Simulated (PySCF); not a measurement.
## Static response to an electric field

C6H8N2O.
Structure used (GFN2-xTB), in Å, numbered top down from 1:
```xyz
17
C6H8N2O angstrom
C      3.053    0.534    0.448
C      1.800   -0.244    0.532
N      1.628   -1.412    1.051
N      0.323   -1.732    0.901
C     -0.243   -0.739    0.296
C     -1.645   -0.632   -0.079
C     -2.015    0.091   -1.350
C     -2.320    0.716   -0.033
O      0.642    0.253    0.027
H      3.848   -0.033    0.920
H      2.933    1.492    0.952
H      3.305    0.725   -0.594
H     -2.210   -1.508    0.207
H     -2.827   -0.314   -1.934
H     -1.212    0.506   -1.939
H     -1.724    1.561    0.280
H     -3.343    0.749    0.306
```

Level: PBE0/def2-SVPD (PySCF), static field, nuclei fixed, core orbitals frozen in the response. The polarisability tensor in these axes (au):

```
x   105.73  -0.04   9.84
y    -0.04  76.39  -6.42
z     9.84  -6.42  68.39
```

Diagonalise the tensor; give its mean and Δα, where Δα² is half the sum of the squared differences of the eigenvalues.

Principal values 63.04, 79.23 and 108.24 au; mean 83.50 au = 12.37 Å³ = 13.77 × 10⁻⁴⁰ C²·m²/J; Δα = 39.67 au (48 % of the mean).

What is the dipole moment, and where does it point?

(-0.88, 3.36, -1.81) D, 3.92 D in size, pointing from the negative to the positive side. Measured along this direction, the outermost atoms are N3 and N4 at the negative end and H15 and H16 at the positive end.

What molar refraction does this α imply?

Lorentz–Lorenz: R = (4π/3)N_A α = 2.5225 cm³/(mol·Å³) × 12.37 Å³ = 31.2 cm³/mol, in the limit of long wavelengths.

Form Σ f/ω² (atomic units) for the 8 lowest TDDFT singlets, given as eV and f, and set it beside the mean polarisability, which is this sum over all singlets: 5.71, 0.0000; 6.21, 0.3725; 6.72, 0.0030; 6.93, 0.0140; 7.21, 0.0006; 7.22, 0.0170; 7.27, 0.0008; 7.43, 0.0815.

They add up to 8.78 au, 10.5 % of the 83.50 au; the largest single term is 7.16 au, from the state at 6.21 eV. Terms in order: 0.00, 7.16, 0.05, 0.22, 0.01, 0.24, 0.01, 1.09 au. Higher excitations give the rest. The strengths listed sum to 0.490.

What would n − 1 = 2πNα be for an ideal gas of these molecules at 350 K and 1 atm, electronic part alone?

N = p/kT = 2.0968 × 10¹⁹ cm⁻³, so n − 1 = 2π × N × 12.37 × 10⁻²⁴ cm³ = 1630 × 10⁻⁶ at long wavelengths, for an ideal gas.

What depolarisation ratio follows for Rayleigh scattering of linearly polarised light, taking the static tensor?

ρ = 3Δα²/(45ᾱ² + 4Δα²) = 4720.7/(313776 + 6294.3) = 0.0147.

One conformer (not necessarily the lowest) at the GFN2-xTB geometry, without solvent, vibrations or thermal averaging.

Time and hardware: the TDDFT PBE0/def2-SVPD run behind this (17 atoms in its input) took 45 s of wall time on one thread (processor not recorded).
